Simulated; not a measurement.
Results of a calculation; reference values are marked as such.
Si3+, configuration [He] 2s1 2p6 3s2 (not the ground configuration). Level of theory: non-relativistic Kohn-Sham, Wu-Cohen GGA, spin-polarised, spherical densities, point nucleus; open shells are filled with parallel spins first (a radial shooting solver on a logarithmic mesh with Libxc functionals).

Normalised radial functions P(r) = r R(r), r in bohr:

r         1s down   2p up
0.008237   0.7457  0.0058
0.009213   0.8227  0.0072
0.01039    0.9125  0.0090
0.01171    1.0099  0.0114
0.01321    1.1152  0.0143
0.01489    1.2281  0.0180
0.01679    1.3484  0.0226
0.01878    1.4669  0.0278
0.02117    1.5996  0.0348
0.02387    1.7370  0.0434
0.02691    1.8771  0.0541
0.03035    2.0178  0.0672
0.03394    2.1469  0.0820
0.03827    2.2796  0.1012
0.04315    2.4023  0.1246
0.04865    2.5102  0.1526
0.05485    2.5981  0.1862
0.06135    2.6572  0.2231
0.06917    2.6909  0.2695
0.07799    2.6888  0.3235
0.08794    2.6468  0.3857
0.09915    2.5620  0.4566
0.1109     2.4435  0.5304
0.125      2.2760  0.6173
0.141      2.0707  0.7114
0.159      1.8349  0.8108
0.1792     1.5787  0.9131
0.2021     1.3142  1.0148
0.226      1.0712  1.1054
0.2548     0.8270  1.1931
0.2873     0.6098  1.2657
0.324      0.4270  1.3173
0.3653     0.2823  1.3425
0.4086     0.1810  1.3385
0.4606     0.1049  1.3024
0.5194     0.0561  1.2332
0.5856     0.0274  1.1336
0.6603     0.0121  1.0086
0.7385     0.0051  0.8755
0.8327     0.0018  0.7241
0.9388     0.0005  0.5734
1.059      0.0001  0.4327
1.193      0.0000  0.3100
1.335      0.0000  0.2156
1.505      0.0000  0.1372
1.697      0.0000  0.0812
1.913      0.0000  0.0443
2.157      0.0000  0.0219
2.432      0.0000  0.0098
2.721      0.0000  0.0041
3.068      0.0000  0.0014
3.459      0.0000  0.0004
3.9        0.0000  0.0001
4.397      0.0000  0.0000
4.918      0.0000  0.0000
5.545      0.0000  0.0000
6.252      0.0000  0.0000

1s down: eigenvalue -1843.6 eV, 0 radial nodes, <r> = 0.112 bohr, 90 % of the charge inside 0.199 bohr. 2p up: eigenvalue -152.59 eV, 0 radial nodes, <r> = 0.515 bohr, 90 % of the charge inside 0.856 bohr.

Timing: the run behind this took 0.15 s (wall time) on one thread (processor not recorded).
